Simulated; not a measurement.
At, configuration [Xe] 4f14 5d10 6s1 6p6 (not the ground configuration). Calculated with a radial shooting solver on a logarithmic mesh with Libxc functionals: Dirac Kohn-Sham, PBEsol, spin-unpolarised, spherical densities, finite nucleus; Fermi nuclear charge, rms radius 5.5391 fm.

Normalised radial functions P(r) = r R(r) (large component), r in bohr:

```
   r/bohr * 5p3/2 (the largest magnitude, 1.23, reaches the edge; | marks zero)
 0.001087                             *
 0.001266                             *
 0.001473                             *
 0.001729                             *
 0.002013                             *
 0.002343                             *
 0.002728                             *
 0.003176                             *
 0.003697                             *
 0.004304                             |*
 0.005011                             |*
 0.005833                             |*
 0.006791                             |*
 0.007905                             | *
 0.009203                             | *
   0.0108                             |  *
  0.01257                             |  *
  0.01464                             |   *
  0.01704                             |    *
  0.01984                             |     *
  0.02309                             |     *
  0.02688                             |      *
   0.0313                             |      *
  0.03644                             |      *
  0.04242                             |      *
  0.04938                             |     *
  0.05749                             |   *
  0.06692                             |*
  0.07853                          *  |
  0.09143                       *     |
   0.1064                    *        |
   0.1239                  *          |
   0.1442                   *         |
   0.1679                       *     |
   0.1955                             *
   0.2276                             |      *
   0.2649                             |           *
   0.3084                             |              *
   0.3591                             |             *
    0.418                             |      *
   0.4866                           * |
   0.5711                *            |
   0.6648       *                     |
    0.774  *                          |
    0.901  *                          |
    1.049      *                      |
    1.221           *                 |
    1.422                 *           |
    1.655                      *      |
    1.927                         *   |
    2.243                           * |
    2.611                            *|
     3.04                             *
    3.567                             *
    4.153                             *
    4.835                             *
    5.628                             *
    6.552                             *
    7.628                             *
     8.88                             *
```

5p3/2: eigenvalue -110.24 eV, 3 radial nodes at r = 0.0688, 0.196, 0.471 bohr, <r> = 0.920 bohr, 90 % of the charge inside 1.32 bohr.

Timing: the run behind this needed 0.22 s of wall time on one thread (processor not recorded).
